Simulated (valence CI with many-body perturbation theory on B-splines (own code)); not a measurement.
The numbers below are computed, except where a source is named.
**Hyperfine factors and g values of Rg XLI**

Level of theory: relativistic CI+MBPT: three valence electrons over a frozen Dirac-Fock core [Xe] 4f14, a basis of 9 s, 9 p, 10 d, 8 f, 5 g, 3 h, 1 i functions for each j, with the one-electron correlation potential Σ1 (screened to all orders), the two-electron term Σ2, the three-electron term Σ3, Breit, model QED; selected single and double excitations, second order for the rest (own B-spline code, finite nucleus).

No measured spectrum was set against this ion. As an estimate, large intervals hold to a few tenths of a per cent, small ones and those within an open d or f shell to about a per cent. Only levels of the ground parity were solved; by the run's estimate the other parity begins above the list, which can be wrong where configurations are misplaced. The start configuration was taken from a lighter ion of the sequence.

A/g_I is the dipole constant over the nuclear g factor μ/I (μ in nuclear magnetons, uniformly magnetised nucleus), B/Q the quadrupole constant per barn. Both hold the static response of the core; the bare values leave it out. Large factors of s and p1/2 electrons are usually good to 5 to 10 %; those of open d and f shells near neutrality can be off by tens of per cent, and small factors of p3/2, d and f electrons come from cancelling terms and can be off by a factor of two or in sign, in half-filled shells by more. B is blank for J = 1/2, where it vanishes, and for nearly pure S terms. Energies count from the lowest level.

Levels are named by their leading jj configuration (3d3/2^4 stands for four electrons in 3d with j = 3/2), which in mixed levels can hold well under half, so a name can repeat and another be missing. Letters in brackets count levels of one name in rising energy.

```csv
Level,E (eV),g,A/g_I (MHz),A/g_I bare,B/Q (MHz/b),B/Q bare
(5d3/2^3) J=3/2,0.00,0.755,38300,37700,-32000,-29800
(5d3/2^2 5d5/2) J=5/2 [a],35.66,1.063,18900,20800,-17800,-16800
(5d3/2^2 5d5/2) J=3/2,37.31,1.161,13500,16400,-3630,-3290
(5d3/2^2 5d5/2) J=9/2,39.09,1.029,22000,24000,30700,27300
(5d3/2^2 5d5/2) J=1/2,39.10,1.785,-26900,-19200,,
(5d3/2^2 5d5/2) J=7/2,39.16,1.036,21300,23200,12600,11100
(5d3/2^2 5d5/2) J=5/2 [b],46.64,1.211,10500,13900,50900,46300
(5d3/2 5d5/2^2) J=7/2 [a],74.14,1.142,13400,15800,-7260,-6930
(5d3/2 5d5/2^2) J=9/2,75.91,1.134,14800,17400,5250,4080
(5d3/2 5d5/2^2) J=3/2 [a],77.10,1.103,17500,20000,-27700,-25300
(5d3/2 5d5/2^2) J=1/2,78.05,1.544,-15000,-10300,,
(5d3/2 5d5/2^2) J=5/2 [a],78.15,1.336,-81.3,3520,30900,28200
(5d3/2 5d5/2^2) J=11/2,78.94,1.087,17700,19900,59300,54300
(5d3/2 5d5/2^2) J=7/2 [b],81.41,1.080,18600,20900,13200,12500
(5d3/2 5d5/2^2) J=5/2 [b],81.45,1.077,19400,21800,-11200,-10300
(5d3/2 5d5/2^2) J=3/2 [b],87.82,0.855,34200,35000,40300,37100
(5d5/2^3) J=9/2,114.38,1.179,10900,13500,2130,2010
(5d5/2^3) J=3/2,118.27,1.172,11100,13700,815,761
(5d5/2^3) J=5/2,121.49,1.180,10900,13500,1880,1780
```

Cost: the calculation behind this took 79 s on one thread of Arm Neoverse V1. The host was shared with other jobs.
